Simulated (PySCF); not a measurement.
C5H6F4O (charge +1 and doublet state).
Geometry (GFN2-xTB, Å), atoms numbered from 1 in this order:
```
atom  x, y, z in Å
C1     2.8007   -0.0235   -0.1810
O2     1.4728   -0.4072    0.0116
C3     0.4882    0.4027   -0.1543
C4    -0.8277    0.0015    0.0306
C5    -1.2726   -1.3411    0.4344
F6    -0.2641   -2.2126    0.6179
C7    -1.9305    1.0403   -0.1466
F8    -1.5758    1.9858   -1.0081
F9    -3.0530    0.4754   -0.5765
F10   -2.1886    1.6269    1.0240
H11    3.2374   -0.6932   -0.9347
H12    2.9131    1.0220   -0.4781
H13    3.3470   -0.2289    0.7497
H14    0.6802    1.4357   -0.4563
H15   -1.8663   -1.3018    1.3720
H16   -1.9684   -1.7729   -0.3158
```

The hyperfine couplings belong to this conformer and change with its torsions.

As a line formula: `CO[CH+][C](CF)C(F)(F)F` [radical] (charge +1).

Theory: UKS B3LYP, pcH-1 on C F H O, non-relativistic, mean-field spin-orbit, GIAO in PySCF. Geometry: GFN2-xTB, one conformer, isolated ion. Couplings are sensitive to structure, and on GFN2-xTB geometries they can be far from those on DFT ones, by a factor of two or more for some ions and for spin on atoms past the first row. The SCF solution wasn't tested for stability.

Principal values of hyperfine tensors in MHz (contact and dipolar terms together), for some of the nuclei:

```csv
atom,isotope,A1,A2,A3
H15,1H,131.64,133.77,145.36
H16,1H,129.40,131.45,143.34
H11,1H,57.02,58.77,66.50
H13,1H,56.31,58.04,65.83
C4,13C,-3.85,-2.67,132.80
O2,17O,-127.22,16.07,17.89
C5,13C,-30.16,-28.12,-18.22
C7,13C,-21.54,-20.84,-19.48
```

Task: Give the isotropic coupling of each nucleus in MHz and in mT (g = 2.0041), and the anisotropic part.

Result: a_iso = (A1 + A2 + A3)/3, Ti = Ai − a_iso; 1 mT corresponds to 28.050 MHz.

```json
{"atom": "H15", "a_iso (MHz)": "136.92", "a_iso (mT)": "4.881", "T1": "-5.28", "T2": "-3.15", "T3": "8.44"}
{"atom": "H16", "a_iso (MHz)": "134.73", "a_iso (mT)": "4.803", "T1": "-5.33", "T2": "-3.28", "T3": "8.61"}
{"atom": "H11", "a_iso (MHz)": "60.76", "a_iso (mT)": "2.166", "T1": "-3.74", "T2": "-2.00", "T3": "5.74"}
{"atom": "H13", "a_iso (MHz)": "60.06", "a_iso (mT)": "2.141", "T1": "-3.75", "T2": "-2.02", "T3": "5.77"}
{"atom": "C4", "a_iso (MHz)": "42.09", "a_iso (mT)": "1.501", "T1": "-45.95", "T2": "-44.76", "T3": "90.71"}
{"atom": "O2", "a_iso (MHz)": "-31.08", "a_iso (mT)": "-1.108", "T1": "-96.13", "T2": "47.16", "T3": "48.97"}
{"atom": "C5", "a_iso (MHz)": "-25.50", "a_iso (mT)": "-0.909", "T1": "-4.66", "T2": "-2.62", "T3": "7.28"}
{"atom": "C7", "a_iso (MHz)": "-20.62", "a_iso (mT)": "-0.735", "T1": "-0.92", "T2": "-0.22", "T3": "1.14"}
```

Task: What spin density at the nucleus of C4 lies behind its contact coupling (g_N = 1.40482)?

Result: a_FC = 800.24 MHz bohr³ × g_N × ρ(0)/(2S). With a_FC = 42.09 MHz and 2S = 1, ρ(0) = 0.03744 bohr⁻³.

Task: F10 (19F, g_N = 5.25774) isn't in the table. Its spin density at the nucleus is 0.008537 bohr⁻³. What is its contact coupling?

Result: By the same relation, a_FC = 35.9 MHz. Its full tensor has the principal values -12.89, -11.05, 131.70 MHz.

Task: Name the largest traceless tensor T of the table and describe it.

Result: O2: -96.1, 47.2, 49.0 MHz, axial, in the ratio +1:+1:−2.

Task: What first-order splitting does H16 cause when the field lies along A1, A2 or A3 of its tensor (g taken as isotropic, no quadrupole term)?

Result: 2 lines (I = 1/2), spaced by |A_i|/(g × 13.996): 4.61, 4.69, 5.11 mT along the axes of A1, A2 and A3.

The PySCF run behind this (16 atoms in its input) took 1.7 min of wall time on one thread of Arm Neoverse V1, with a peak memory of 1.1 GiB. The host was shared with other jobs.
